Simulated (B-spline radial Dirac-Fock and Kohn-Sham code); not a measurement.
Z = 90 (thorium), transition energy 375 keV. Calculated with an atomic code on a B-spline grid, using a Dirac-Hartree-Slater potential of the neutral atom with a Latter tail (no hole, which puts coefficients of high multipoles low close above an edge), finite nucleus with surface currents. Subshells that would emit electrons below 1 keV are left out.

Task: A pure transition shows α(K) = 0.0185, L1/L2 = 4.52 and L1/L3 = 7.24. What is its multipolarity?
A. E2
B. E3
C. E4
D. M3
E. M2
F. M4
G. E1
H. M1

Result: G. For comparison, α(K), L1/L2, L1/L3 are E2 0.0469, 0.498, 1.41; E3 0.121, 0.242, 0.957; E4 0.305, 0.181, 0.830; M1 0.368, 8.14, 184; M2 1.03, 6.18, 16.9; M3 2.33, 4.47, 3.72; M4 5.19, 3.47, 1.58.
